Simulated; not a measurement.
Q: Species: Am0.75+. Configuration: [Hg] 5f7 6p5.25 7s2 (fractional occupations, a model configuration). All-electron calculation, Dirac Kohn-Sham, BLYP, spin-unpolarised, spherical densities, finite nucleus; open shells are shared between the two j in proportion to 2j + 1; Fermi nuclear charge, rms radius 5.9048 fm. Program: a radial shooting solver on a logarithmic mesh with Libxc functionals. Some entries of the table are withheld. Estimate them.

orbital  occ.  eigenvalue (hartree)  <r^2> (bohr^2)  r(max) (bohr)
1s1/2       2                   (1)       0.0002391       0.007664
2s1/2       2             -869.4193        0.003502        0.04622
2p1/2       2             -840.4033        0.002391            (2)
2p3/2       4             -675.2074        0.003552            (3)
3s1/2       2             -221.8887         0.02267         0.1307
3p1/2       2             -208.4196         0.02027         0.1206
3p3/2       4             -170.0374         0.02635         0.1391
3d3/2       4             -148.5294         0.01969         0.1067
3d5/2       6             -140.8820         0.02130         0.1115
4s1/2       2             -57.73451          0.1044         0.2903
4p1/2       2             -51.55526          0.1036         0.2858
4p3/2       4             -41.38630          0.1304         0.3212
4d3/2       4             -31.51003             (4)         0.3084
4d5/2       6             -29.65935             (5)         0.3185
4f5/2       6             -16.65753          0.1282         0.2687
4f7/2       8             -16.16197          0.1322         0.2731
5s1/2       2             -13.15379          0.4396         0.5979
5p1/2       2             -10.68634             (6)            (7)
5p3/2       4              -8.18356             (8)            (9)
5d3/2       4              -4.55438          0.7439         0.7345
5d5/2       6              -4.18193          0.7964         0.7580
6s1/2       2              -2.11713           2.142          1.266
6p1/2    1.75              -1.39652           2.688          1.377
6p3/2     3.5              -0.99737           3.645          1.580
5f5/2       3              -0.37336           2.085         0.9480
5f7/2       4              -0.32958           2.255         0.9677
7s1/2       2              -0.31339            (10)          3.196

A: 
(1) 1s1/2 eigenvalue (hartree): -4597.147
(2) 2p1/2 r(max) (bohr): 0.03265
(3) 2p3/2 r(max) (bohr): 0.04198
(4) 4d3/2 <r^2> (bohr^2): 0.1287
(5) 4d5/2 <r^2> (bohr^2): 0.1370
(6) 5p1/2 <r^2> (bohr^2): 0.4737
(7) 5p1/2 r(max) (bohr): 0.6129
(8) 5p3/2 <r^2> (bohr^2): 0.5970
(9) 5p3/2 r(max) (bohr): 0.6853
(10) 7s1/2 <r^2> (bohr^2): 14.94

The run behind this needed 0.19 s on one thread (processor not recorded).
